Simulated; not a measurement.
Results of a calculation; reference values are marked as such.
All-electron atom: the lawrencium ion Lr10+ in [Rn] 5f7.

Level of theory: scalar-relativistic Kohn-Sham, BLYP, spin-polarised, spherical densities, finite nucleus; open shells are filled with parallel spins first (spin-orbit coupling, left out, can overturn this in heavy ions); Fermi nuclear charge, rms radius 5.95 fm (estimated from 0.836 A^(1/3) + 0.57 fm) (a radial shooting solver on a logarithmic mesh with Libxc functionals).

Energy parts (eV):
| part | energy |
|---|---|
| total | -1019474.33 |
| kinetic | 1267576.07 |
| electron-nucleus | -2626792.46 |
| Hartree | 355412.82 |
| exchange-correlation | -15670.75 |

Orbitals (lengths in bohr, moments of r in powers of bohr; r(90%) holds 90 % of the orbital's charge):
| orbital | occ. | eigenvalue (eV) | <r^2> | r(90%) |
|---|---|---|---|---|
| 1s down | 1 | -153945.5 | 0.0001869 | 0.0215 |
| 1s up | 1 | -153945.5 | 0.0001869 | 0.0215 |
| 2s up | 1 | -30275.23 | 0.002748 | 0.0753 |
| 2s down | 1 | -30275.17 | 0.002748 | 0.0753 |
| 2p up | 3 | -24021.51 | 0.002641 | 0.0761 |
| 2p down | 3 | -24021.44 | 0.002641 | 0.0761 |
| 3s up | 1 | -8052.079 | 0.01768 | 0.183 |
| 3s down | 1 | -8050.530 | 0.01768 | 0.183 |
| 3p up | 3 | -6358.905 | 0.01999 | 0.196 |
| 3p down | 3 | -6357.233 | 0.01999 | 0.196 |
| 3d up | 5 | -5140.352 | 0.01685 | 0.186 |
| 3d down | 5 | -5139.014 | 0.01685 | 0.186 |
| 4s up | 1 | -2318.240 | 0.07968 | 0.380 |
| 4s down | 1 | -2317.265 | 0.07970 | 0.380 |
| 4p up | 3 | -1767.505 | 0.09649 | 0.420 |
| 4p down | 3 | -1766.697 | 0.09647 | 0.420 |
| 4d up | 5 | -1303.121 | 0.1041 | 0.444 |
| 4d down | 5 | -1302.199 | 0.1040 | 0.443 |
| 4f up | 7 | -843.4392 | 0.09691 | 0.442 |
| 4f down | 7 | -841.9654 | 0.09680 | 0.442 |
| 5s up | 1 | -685.6228 | 0.3174 | 0.749 |
| 5s down | 1 | -681.1355 | 0.3159 | 0.748 |
| 5p up | 3 | -505.6416 | 0.4091 | 0.855 |
| 5p down | 3 | -500.1237 | 0.4075 | 0.853 |
| 5d up | 5 | -341.1417 | 0.5275 | 0.983 |
| 5d down | 5 | -335.1469 | 0.5273 | 0.984 |
| 6s up | 1 | -232.1010 | 1.260 | 1.49 |
| 6s down | 1 | -227.9125 | 1.280 | 1.50 |
| 5f up | 7 | -185.5031 | 0.7912 | 1.24 |
| 5f down | 0 | -179.7468 | 0.8055 | 1.25 |
| 6p up | 3 | -178.4487 | 1.730 | 1.75 |
| 6p down | 3 | -175.5316 | 1.764 | 1.76 |

The highest occupied level is 6p down at -175.53 eV. The configuration is held as typed, so some empty levels lie below it. The electron density at the nucleus is 1.783e+07 e/bohr^3 (large components only).

Run time: the run behind this took 0.32 s of wall time on one thread (processor not recorded).
